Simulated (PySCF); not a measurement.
ethylene (C2H4), singlet, at a GFN2-xTB geometry; M062X/def2-SVPD, IEF-PCM(dichloromethane) (PySCF).

PySCF was given this input:
```python
from pyscf import gto, scf, dft, solvent

mol = gto.Mole()
mol.atom = '''
    C    -0.013287   -0.006567    0.658005
    C     0.013287    0.006567   -0.658005
    H    -0.020896    0.901691    1.238223
    H    -0.028738   -0.926221    1.219823
    H     0.028738    0.926221   -1.219823
    H     0.020896   -0.901691   -1.238223
'''
mol.basis = 'def2-svpd'
mol.charge = 0
mol.spin = 0
mol.verbose = 4
mol.build()

mf = dft.RKS(mol)
mf.xc = 'm062x'
mf = mf.PCM()
mf.with_solvent.method = 'IEF-PCM'
mf.with_solvent.eps = 8.93
mf.with_solvent.lebedev_order = 11
mf.kernel()
```

### Question
What does PySCF print? Leave out banner, timings and long lists.

### Answer

```
PySCF version 2.14.0

[INPUT] verbose = 4
[INPUT] num. atoms = 6
[INPUT] num. electrons = 16
[INPUT] charge = 0
[INPUT] spin (= nelec alpha-beta = 2S) = 0
[INPUT] symmetry False subgroup None
[INPUT] Mole.unit = angstrom
[INPUT] Symbol           X                Y                Z      unit          X                Y                Z       unit  Magmom
[INPUT]  1 C     -0.013287000000  -0.006567000000   0.658005000000 AA   -0.025108791017  -0.012409831460   1.243449238594 Bohr   0.0
[INPUT]  2 C      0.013287000000   0.006567000000  -0.658005000000 AA    0.025108791017   0.012409831460  -1.243449238594 Bohr   0.0
[INPUT]  3 H     -0.020896000000   0.901691000000   1.238223000000 AA   -0.039487717099   1.703949038985   2.339902351137 Bohr   0.0
[INPUT]  4 H     -0.028738000000  -0.926221000000   1.219823000000 AA   -0.054306949368  -1.750304020821   2.305131390445 Bohr   0.0
[INPUT]  5 H      0.028738000000   0.926221000000  -1.219823000000 AA    0.054306949368   1.750304020821  -2.305131390445 Bohr   0.0
[INPUT]  6 H      0.020896000000  -0.901691000000  -1.238223000000 AA    0.039487717099  -1.703949038985  -2.339902351137 Bohr   0.0

nuclear repulsion = 33.6665198777589
number of shells = 32
number of NR pGTOs = 100
number of NR cGTOs = 72
basis = def2-svpd
ecp = {}

******** <class 'pyscf.solvent._attach_solvent.PCMRKS'> ********
method = PCMRKS
initial guess = minao
damping factor = 0
level_shift factor = 0
DIIS = <class 'pyscf.scf.diis.CDIIS'>
diis_start_cycle = 1
diis_space = 8
diis_damp = 0
SCF conv_tol = 1e-09
SCF conv_tol_grad = None
SCF max_cycles = 50
direct_scf = True
direct_scf_tol = 1e-13
XC library pyscf.dft.libxc version 7.1.2
    S. Lehtola, C. Steigemann, M. J. T. Oliveira, and M. A. L. Marques,  SoftwareX 7, 1–5 (2018)
XC functionals = m062x
    Y. Zhao and D. G. Truhlar,  Theor. Chem. Acc. 120, 215 (2008)
    Y. Zhao and D. G. Truhlar,  Theor. Chem. Acc. 120, 215 (2008)
radial grids:
    Treutler-Ahlrichs [JCP 102, 346 (1995); DOI:10.1063/1.469408] (M4) radial grids

becke partition: Becke, JCP 88, 2547 (1988); DOI:10.1063/1.454033
pruning grids: <function nwchem_prune>
grids dens level: 3
symmetrized grids: False
atomic radii adjust function: <function treutler_atomic_radii_adjust>
small_rho_cutoff = 0
******** <class 'pyscf.solvent.pcm.PCM'> (In testing) ********

WARN: PCM is an experimental feature. It is still in testing.
Features and APIs may be changed in the future.

lebedev_order = 11 (50 grids per sphere)
eps = 8.93
frozen = False
Set gradient conv threshold to 3.16228e-05
Initial guess from minao.
tot grids = 67472
PCM E_diel = -0.000245934527969095
Solvent Energy = -0.000245934527969095
init E= -78.5657523817872
  HOMO = -0.317782295338752  LUMO = -0.0393731483659532  gap/eV = 7.57590
PCM E_diel = -0.00204853526938084
Solvent Energy = -0.00204853526938084
cycle= 1 E= -78.4746339759789  delta_E= 0.0911  |g|= 0.181  |ddm|= 2.92
  HOMO = -0.310591159863689  LUMO = 0.0571059351232027  gap/eV = 10.00555
PCM E_diel = -0.00124822971523318
Solvent Energy = -0.00124822971523318
cycle= 2 E= -78.4807779657368  delta_E= -0.00614  |g|= 0.109  |ddm|= 0.53
  HOMO = -0.34178937474278  LUMO = 0.0379936865454358  gap/eV = 10.33442
PCM E_diel = -0.00165622936664948
Solvent Energy = -0.00165622936664948
cycle= 3 E= -78.48397576669  delta_E= -0.0032  |g|= 0.0166  |ddm|= 0.147
  HOMO = -0.337062928362386  LUMO = 0.0419819973086488  gap/eV = 10.31434
PCM E_diel = -0.00163167231613712
Solvent Energy = -0.00163167231613712
cycle= 4 E= -78.4840547315642  delta_E= -7.9e-05  |g|= 0.00103  |ddm|= 0.0528
  HOMO = -0.337133585348047  LUMO = 0.0418061848940914  gap/eV = 10.31148
PCM E_diel = -0.00163519503402783
Solvent Energy = -0.00163519503402783
cycle= 5 E= -78.4840550890182  delta_E= -3.57e-07  |g|= 0.00016  |ddm|= 0.00343
  HOMO = -0.337097124416195  LUMO = 0.041833480227107  gap/eV = 10.31123
PCM E_diel = -0.00163604563932311
Solvent Energy = -0.00163604563932311
cycle= 6 E= -78.4840551014026  delta_E= -1.24e-08  |g|= 1.64e-05  |ddm|= 0.000662
  HOMO = -0.337095122388702  LUMO = 0.0418335500799252  gap/eV = 10.31117
PCM E_diel = -0.00163621599925584
Solvent Energy = -0.00163621599925584
cycle= 7 E= -78.4840551016147  delta_E= -2.12e-10  |g|= 1.71e-06  |ddm|= 6.7e-05
  HOMO = -0.337095493045624  LUMO = 0.0418330931459487  gap/eV = 10.31117
PCM E_diel = -0.00163622883173532
Solvent Energy = -0.00163622883173532
Extra cycle  E= -78.4840551016158  delta_E= -1.05e-12  |g|= 6.85e-07  |ddm|= 7.72e-06
converged SCF energy = -78.4840551016158
```
